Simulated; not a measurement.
Cu(THT)F (C4H8CuFS). Total charge 0; triplet. Geometry PBE-D4/def2-SVP, that of the neutral singlet; atoms count from 1.

```xyz
15

Cu    1.973    1.794    0.224
S     1.251    0.164   -0.978
C    -0.563    0.609   -1.211
C    -1.368   -0.334   -0.305
C    -0.487   -0.703    0.895
C     0.859   -1.122    0.313
H    -0.804    0.497   -2.286
H    -0.669    1.672   -0.928
H    -2.319    0.145    0.005
H    -1.633   -1.255   -0.865
H    -0.342    0.178    1.556
H    -0.933   -1.517    1.505
H     1.693   -1.133    1.038
H     0.806   -2.104   -0.200
F     2.535    3.109    1.237
```

At PBE0-D4/def2-TZVP a singlet of charge 0 lies 4.25 eV below the triplet at the same geometry.

Question: Estimate the Mulliken populations from the PBE0/def2-TZVP orbitals of the program.

Answer: 
```
atom  charge (e)  spin (α − β)  d electrons
 Cu1        0.17          1.56         9.42
  S2        0.03          0.17            –
  C3       -0.24          0.07            –
  C4       -0.20         -0.02            –
  C5       -0.19         -0.03            –
  C6       -0.10         -0.09            –
  H7        0.16          0.00            –
  H8        0.13          0.03            –
  H9        0.12          0.02            –
 H10        0.12          0.00            –
 H11        0.09          0.06            –
 H12        0.13          0.00            –
 H13        0.10          0.09            –
 H14        0.12          0.02            –
 F15       -0.45          0.12            –
```
Mulliken values and Mayer orders depend strongly on the basis.

Question: Where does the spin sit?

Answer: Summed by element: Cu 1.56, S 0.17, C -0.06, H 0.22, F 0.12, of 2 unpaired in all. Largest on single atoms: Cu1 1.56, S2 0.17, F15 0.12.

Question: And the Mayer bond orders between bonded heavy atoms (over 0.3)?

Answer: Cu1–S2 0.75 (2.15 Å); Cu1–F15 0.78 (1.75 Å); S2–C3 0.90 (1.88 Å); S2–C6 0.89 (1.86 Å); C3–C4 1.01 (1.53 Å); C4–C5 0.98 (1.53 Å); C5–C6 1.01 (1.52 Å).
